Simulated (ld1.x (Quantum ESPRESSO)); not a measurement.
Scattering properties, TM potential for radium

```json
{"Element": "Ra (Z = 88)", "Generator": "ld1.x (Quantum ESPRESSO) 7.5", "Type": "norm-conserving Troullier–Martins (Kleinman–Bylander form)", "Functional": "PBE", "Relativity": "fully relativistic", "Frozen core": "[Xe] 4f14 5d10", "Valence charge": "10", "Reference configuration": "6s2 6p6 6d0 7s1.5 7p0 (charge +0.5)", "Partial waves": "6s (bound): rc 1.55 bohr; 6p (bound): rc 3.40 bohr; 6d (bound, empty): rc 4.20 bohr", "Local potential": "all-electron potential smoothed inside 3.35 bohr (lloc = -2)", "Core correction": "Bessel-smoothed model core inside 0.90 bohr"}
```

Open shells are filled in proportion to 2j + 1 (rel_dist='average').

Occupied shells without a wave of their own: 7s. They enter only through the test configuration that unscreens the potential, and ld1.x also counts them in the model core charge.

The phase is arctan(r·u′/u) with u = r·R(r), unwrapped; energies in Ry, scanned from -5 to 5 Ry. A pole is an energy at which the radial function vanishes at the test radius. The pseudo phase is shifted by a multiple of π to meet the all-electron one at the reference energy, and phase errors are pseudo minus all-electron; the curves can meet again beyond the range given. Levels narrower than the energy grid can be missing from the lists of poles.

**Question.** For each channel, where are the poles, and over which energies does the pseudopotential scatter like the atom?

**Answer.**

| channel | radius (bohr) | reference energy (Ry) | poles, all-electron | poles, pseudo | unbroken range about the reference energy with phases within 0.05 rad | phase error 1 Ry above the reference energy (rad) |
| --- | --- | --- | --- | --- | --- | --- |
| s | 4.56 | -2.75 | 0.25, 3.35 | 0.26, 2.24, 5.00 | below -0.6 | +0.000 |
| p1/2 | 4.56 | -1.72 | -1.71, 0.79, 4.04 | -1.71, 0.83, 4.02 | below -0.3 | +0.003 |
| p3/2 | 4.56 | -1.31 | -1.27, 1.10, 4.53 | -1.27, 1.07, 4.15 | below 2.1 | -0.001 |
| d3/2 | 4.56 | -0.28 | -0.01, 2.27 | -0.01, 2.27 | below 3.6 | +0.001 |
| d5/2 | 4.56 | -0.26 | 0.04, 2.36 | 0.04, 2.33 | below 3.5 | -0.007 |

ld1.x takes every shell without a wave as core, so the model core holds the 7s electrons as well and exchange and correlation see them twice. This cancels in the reference configuration, but the file is broken for other ones, and its errors say nothing about a proper core correction.

Phases in the p3/2 channel:

```json
{"E (Ry)": "-5.00", "all-electron": "1.467", "pseudo": "1.467"}
{"E (Ry)": "-4.74", "all-electron": "1.464", "pseudo": "1.464"}
{"E (Ry)": "-4.48", "all-electron": "1.461", "pseudo": "1.461"}
{"E (Ry)": "-4.22", "all-electron": "1.457", "pseudo": "1.457"}
{"E (Ry)": "-3.96", "all-electron": "1.453", "pseudo": "1.453"}
{"E (Ry)": "-3.70", "all-electron": "1.448", "pseudo": "1.448"}
{"E (Ry)": "-3.44", "all-electron": "1.442", "pseudo": "1.442"}
{"E (Ry)": "-3.18", "all-electron": "1.436", "pseudo": "1.436"}
{"E (Ry)": "-2.92", "all-electron": "1.429", "pseudo": "1.429"}
{"E (Ry)": "-2.66", "all-electron": "1.420", "pseudo": "1.420"}
{"E (Ry)": "-2.40", "all-electron": "1.409", "pseudo": "1.409"}
{"E (Ry)": "-2.14", "all-electron": "1.395", "pseudo": "1.395"}
{"E (Ry)": "-1.88", "all-electron": "1.375", "pseudo": "1.376"}
{"E (Ry)": "-1.62", "all-electron": "1.339", "pseudo": "1.339"}
{"E (Ry)": "-1.36", "all-electron": "0.953", "pseudo": "0.953"}
{"E (Ry)": "-1.10", "all-electron": "-1.758", "pseudo": "-1.758"}
{"E (Ry)": "-0.84", "all-electron": "-1.832", "pseudo": "-1.832"}
{"E (Ry)": "-0.58", "all-electron": "-1.922", "pseudo": "-1.922"}
{"E (Ry)": "-0.32", "all-electron": "-2.109", "pseudo": "-2.110"}
{"E (Ry)": "-0.06", "all-electron": "-2.761", "pseudo": "-2.769"}
{"E (Ry)": "0.20", "all-electron": "-4.067", "pseudo": "-4.077"}
{"E (Ry)": "0.46", "all-electron": "-4.471", "pseudo": "-4.477"}
{"E (Ry)": "0.72", "all-electron": "-4.611", "pseudo": "-4.616"}
{"E (Ry)": "0.98", "all-electron": "-4.686", "pseudo": "-4.691"}
{"E (Ry)": "1.24", "all-electron": "-4.739", "pseudo": "-4.746"}
{"E (Ry)": "1.50", "all-electron": "-4.787", "pseudo": "-4.796"}
{"E (Ry)": "1.76", "all-electron": "-4.839", "pseudo": "-4.856"}
{"E (Ry)": "2.02", "all-electron": "-4.915", "pseudo": "-4.953"}
{"E (Ry)": "2.28", "all-electron": "-5.067", "pseudo": "-5.202"}
{"E (Ry)": "2.54", "all-electron": "-5.622", "pseudo": "-6.464"}
{"E (Ry)": "2.80", "all-electron": "-7.142", "pseudo": "-7.461"}
{"E (Ry)": "3.06", "all-electron": "-7.562", "pseudo": "-7.662"}
{"E (Ry)": "3.32", "all-electron": "-7.689", "pseudo": "-7.744"}
{"E (Ry)": "3.58", "all-electron": "-7.752", "pseudo": "-7.790"}
{"E (Ry)": "3.84", "all-electron": "-7.790", "pseudo": "-7.823"}
{"E (Ry)": "4.10", "all-electron": "-7.818", "pseudo": "-7.849"}
{"E (Ry)": "4.36", "all-electron": "-7.841", "pseudo": "-7.873"}
{"E (Ry)": "4.62", "all-electron": "-7.861", "pseudo": "-7.897"}
{"E (Ry)": "4.88", "all-electron": "-7.879", "pseudo": "-7.926"}
```

Cost: the calculation behind this needed 2.6 s (wall time) on one thread (processor not recorded).
